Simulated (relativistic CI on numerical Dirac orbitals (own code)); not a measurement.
Inner-shell lines of Ac LVII

Computed by Dirac-Coulomb-Breit CI, orbitals from a KLI potential per configuration, a model potential for QED, valence Slater integrals scaled by 0.85 (own radial code, finite nucleus).

Configuration list (outside the closed core 1s2 2s2 3s2 3p6 3d10): 2p6 4s2 4p3, 2p5 4s2 4p3 4d, 2p5 4s2 4p3 5s, 2p5 4s2 4p3 5d, 2p6 4s 4p4, 2p5 4s 4p4 5s. Levels of other configurations are missing.

The table holds the strongest lines. The upper levels have an inner-shell vacancy. Auger decay, open to those above the ionisation limit, is not computed, and radiative decays to configurations outside the model are missing too. Absolute energies can be off by a few tenths of a per cent, and at this charge the scaling can make term splittings too narrow, so close lines can change order. LS names give the leading component, which can be well under half, for lower levels too. Brackets number the levels in order of energy.

```
   λ (Å)                        Upper                    Lower   A (s⁻¹)  gA (s⁻¹)
0.782793   2p5 4s2 4p3 4d 4D_7/2 [93]  2p6 4s2 4p3 2D°_5/2 [3]  2.83e+14  2.26e+15
0.782776   2p5 4s2 4p3 4d 4P_5/2 [87]  2p6 4s2 4p3 4S°_3/2 [2]  1.13e+15  6.80e+15
0.782771   2p5 4s2 4p3 4d 2D_5/2 [33]  2p6 4s2 4p3 2P°_3/2 [1]  9.96e+14  5.98e+15
0.782718   2p5 4s2 4p3 4d 2F_7/2 [95]  2p6 4s2 4p3 2D°_5/2 [3]  7.34e+14  5.87e+15
  0.7825  2p5 4s2 4p3 4d 2D_3/2 [109]  2p6 4s2 4p3 2P°_1/2 [4]  6.47e+14  2.59e+15
0.782485  2p5 4s2 4p3 4d 2D_5/2 [100]  2p6 4s2 4p3 2D°_5/2 [3]  3.87e+14  2.32e+15
0.782485  2p5 4s2 4p3 4d 2D_5/2 [139]  2p6 4s2 4p3 2P°_3/2 [8]  1.30e+15  7.80e+15
0.782291   2p5 4s2 4p3 4d 2P_3/2 [38]  2p6 4s2 4p3 2P°_3/2 [1]  7.69e+14  3.08e+15
0.781868  2p5 4s2 4p3 4d 2D_5/2 [113]  2p6 4s2 4p3 2D°_5/2 [3]  5.10e+14  3.06e+15
 0.72553  2p5 4s2 4p3 5d 2P_3/2 [193]  2p6 4s2 4p3 2P°_3/2 [1]  5.28e+14  2.11e+15
0.725381  2p5 4s2 4p3 5d 2F_7/2 [282]  2p6 4s2 4p3 2D°_5/2 [3]  2.74e+14  2.19e+15
0.725303  2p5 4s2 4p3 5d 2D_5/2 [283]  2p6 4s2 4p3 2D°_5/2 [3]  4.61e+14  2.77e+15
0.725268  2p5 4s2 4p3 5d 2P_3/2 [284]  2p6 4s2 4p3 2D°_5/2 [3]  5.72e+14  2.29e+15
0.652485  2p5 4s2 4p3 4d 2D_3/2 [362]  2p6 4s2 4p3 2P°_3/2 [1]  7.43e+14  2.97e+15
0.652415  2p5 4s2 4p3 4d 2D_5/2 [363]  2p6 4s2 4p3 2P°_3/2 [1]  9.01e+14  5.40e+15
0.652408  2p5 4s2 4p3 4d 2D_3/2 [383]  2p6 4s2 4p3 2P°_1/2 [4]  6.64e+14  2.65e+15
0.652374  2p5 4s2 4p3 4d 2D_3/2 [379]  2p6 4s2 4p3 4S°_3/2 [2]  8.20e+14  3.28e+15
0.652323  2p5 4s2 4p3 4d 2F_7/2 [382]  2p6 4s2 4p3 2D°_5/2 [3]  9.08e+14  7.26e+15
0.611049  2p5 4s2 4p3 5d 2D_5/2 [450]  2p6 4s2 4p3 2P°_3/2 [1]  4.17e+14  2.50e+15
   0.611  2p5 4s2 4p3 5d 2F_5/2 [480]  2p6 4s2 4p3 4S°_3/2 [2]  3.52e+14  2.11e+15
```

Timing: the calculation behind this took 0.99 s (wall time) on one thread (processor not recorded).
